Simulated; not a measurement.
Born–Oppenheimer molecular dynamics of Cl4GeH (6 atoms, charge 0, multiplicity 2). It starts at the highest image of a converged band, a first-order saddle point between two minima.

Computed with UKS PBE0-D4/def2-SVP.

```
ensemble                      : NVE (velocity Verlet)
time step                     : 0.5 fs
steps asked                   : 200
starting velocities drawn for : 100 K
seed                          : 9624
```

Frames 0.5 fs apart, positions in Å.

Velocities at 65 fs (Å/ps):

```
Ge 0.24 -0.92 -4.34
Cl 0.83 3.49 17.76
Cl 0.76 0.23 -1.87
Cl -0.47 0.82 -1.12
Cl -1.63 -2.28 -5.09
H 0.94 -13.25 -27.42
```

```xyz
6
Properties=species:S:1:pos:R:3 time_fs=65 energy_less_start_eV=-0.750 T=1547
Ge -0.035 -0.082 -0.107
Cl 0.036 0.134 2.823
Cl 2.099 0.055 -0.669
Cl -1.001 1.804 -0.652
Cl -1.087 -1.846 -0.852
H 0.134 0.735 3.970
6
Properties=species:S:1:pos:R:3 time_fs=65.5 energy_less_start_eV=-0.746 T=1540
Ge -0.035 -0.083 -0.109
Cl 0.037 0.136 2.832
Cl 2.099 0.055 -0.670
Cl -1.001 1.805 -0.653
Cl -1.088 -1.847 -0.854
H 0.135 0.729 3.957
6
Properties=species:S:1:pos:R:3 time_fs=66 energy_less_start_eV=-0.726 T=1502
Ge -0.035 -0.083 -0.111
Cl 0.037 0.138 2.841
Cl 2.099 0.055 -0.671
Cl -1.001 1.805 -0.653
Cl -1.088 -1.848 -0.857
H 0.135 0.723 3.944
6
Properties=species:S:1:pos:R:3 time_fs=66.5 energy_less_start_eV=-0.695 T=1443
Ge -0.035 -0.084 -0.113
Cl 0.038 0.139 2.850
Cl 2.099 0.056 -0.672
Cl -1.001 1.805 -0.654
Cl -1.089 -1.849 -0.859
H 0.136 0.719 3.935
6
Properties=species:S:1:pos:R:3 time_fs=67 energy_less_start_eV=-0.665 T=1387
Ge -0.035 -0.084 -0.115
Cl 0.038 0.141 2.859
Cl 2.100 0.056 -0.673
Cl -1.002 1.806 -0.654
Cl -1.090 -1.851 -0.862
H 0.138 0.717 3.930
6
Properties=species:S:1:pos:R:3 time_fs=67.5 energy_less_start_eV=-0.649 T=1358
Ge -0.034 -0.084 -0.118
Cl 0.038 0.142 2.867
Cl 2.100 0.056 -0.674
Cl -1.002 1.806 -0.655
Cl -1.091 -1.852 -0.865
H 0.140 0.719 3.931
6
Properties=species:S:1:pos:R:3 time_fs=68 energy_less_start_eV=-0.656 T=1371
Ge -0.034 -0.085 -0.120
Cl 0.039 0.144 2.876
Cl 2.100 0.056 -0.675
Cl -1.002 1.806 -0.655
Cl -1.091 -1.853 -0.867
H 0.142 0.724 3.938
6
Properties=species:S:1:pos:R:3 time_fs=68.5 energy_less_start_eV=-0.683 T=1422
Ge -0.034 -0.085 -0.122
Cl 0.039 0.145 2.884
Cl 2.100 0.056 -0.676
Cl -1.002 1.806 -0.656
Cl -1.092 -1.854 -0.870
H 0.145 0.733 3.952
6
Properties=species:S:1:pos:R:3 time_fs=69 energy_less_start_eV=-0.721 T=1492
Ge -0.034 -0.086 -0.124
Cl 0.039 0.146 2.892
Cl 2.100 0.056 -0.677
Cl -1.002 1.807 -0.657
Cl -1.093 -1.855 -0.872
H 0.149 0.745 3.971
6
Properties=species:S:1:pos:R:3 time_fs=69.5 energy_less_start_eV=-0.754 T=1555
Ge -0.034 -0.086 -0.126
Cl 0.040 0.147 2.900
Cl 2.100 0.056 -0.678
Cl -1.002 1.807 -0.657
Cl -1.094 -1.856 -0.875
H 0.153 0.759 3.995
6
Properties=species:S:1:pos:R:3 time_fs=70 energy_less_start_eV=-0.773 T=1592
Ge -0.033 -0.086 -0.128
Cl 0.040 0.148 2.908
Cl 2.100 0.056 -0.679
Cl -1.003 1.807 -0.658
Cl -1.095 -1.857 -0.878
H 0.157 0.775 4.020
6
Properties=species:S:1:pos:R:3 time_fs=70.5 energy_less_start_eV=-0.774 T=1594
Ge -0.033 -0.087 -0.131
Cl 0.040 0.150 2.916
Cl 2.100 0.056 -0.680
Cl -1.003 1.807 -0.659
Cl -1.095 -1.858 -0.880
H 0.162 0.791 4.047
```

Of the whole run (100 fs, mean temperature of the second half 1472 K): The conserved energy stayed within 0.27 meV per atom of its start (net change -0.19 meV per atom), so the integration is sound. The kinetic energy rose, since the run started high on the potential surface and went downhill. It ends in pieces (Cl3Ge + ClH), so much of that is their flight and rotation, not heat. A run of 0.1 ps of so small a system gives no equilibrium averages.

The run took 7.6 min on 4 threads of Intel(R) Xeon(R) Platinum 8223CL CPU @ 3.00GHz (Skylake/Cascade Lake) (shared host), peak memory 0.46 GiB.
